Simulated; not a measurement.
All-electron atom: Rg in [Hg] 5f14 6p5 6d10 7s1 7d1 (a chosen configuration; the ground configuration is not known). Calculated with a radial shooting solver on a logarithmic mesh with Libxc functionals: scalar-relativistic Kohn-Sham, PBEsol, spin-polarised, spherical densities, point nucleus; open shells are filled with parallel spins first (spin-orbit coupling, left out, can overturn this in heavy ions).

X-ray form factor f0, the Fourier transform of the density (f0(0) = 111):

sin(theta)/lambda (1/angstrom)  f0 (electrons)
0.05                                   108.820
0.1                                    105.345
0.15                                   100.587
0.2                                     95.232
0.25                                    89.869
0.3                                     84.795
0.4                                     75.823
0.5                                     68.285
0.6                                     61.877
0.8                                     51.652
1                                       44.092
1.25                                    37.288
1.5                                     32.252
2                                       24.473

Timing: the run behind this took 0.6 s of wall time on one thread (processor not recorded).
